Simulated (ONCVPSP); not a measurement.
u(r) = r·R(r): atom against pseudo-atom (Ra)

Columns: radius, all-electron u(r) and pseudo u(r) of the 6p shell (level -19.27 eV) of radium in the configuration [Xe] 4f14 5d10 6s2 6p6 7s1.5; PBE, scalar-relativistic, ONCV scheme, ONCVPSP 4.0.1.

```tsv
r (bohr)	all-electron	pseudo
0.152	-0.1171	0.0090
0.305	0.2684	0.0370
0.458	-0.1157	0.0854
0.610	-0.4025	0.1533
0.762	-0.3592	0.2378
0.915	-0.1193	0.3337
1.068	0.1685	0.4342
1.220	0.4202	0.5331
1.372	0.6082	0.6265
1.525	0.7307	0.7090
1.678	0.7953	0.7712
1.830	0.8143	0.8030
1.982	0.8005	0.7988
2.135	0.7639	0.7639
2.288	0.7131	0.7131
2.440	0.6551	0.6551
2.592	0.5940	0.5940
2.745	0.5328	0.5328
2.898	0.4739	0.4740
3.050	0.4191	0.4192
3.202	0.3687	0.3687
3.355	0.3226	0.3226
3.508	0.2812	0.2813
3.660	0.2446	0.2446
3.812	0.2122	0.2123
3.965	0.1835	0.1836
```

Problem. How many radial nodes do the two functions have?

Solution. The all-electron 6p function has n − l − 1 = 4 (the table is too coarse to show those close to the nucleus); the pseudo-wave has 0, since the states of the same l below it are removed with the core.

Problem. At about which radius was the pseudo-wave matched?

Solution. 2.10 bohr, where the columns begin to agree (steps of 0.15 bohr).

Problem. Is the pseudo-wave norm-conserving?

Solution. Yes: the ONCV scheme keeps the norm inside the radius equal to the all-electron one, which fixes the energy derivative of the logarithmic derivative at the level.

Cost: the ONCVPSP run behind this took 3.1 s of wall time on one thread (processor not recorded).
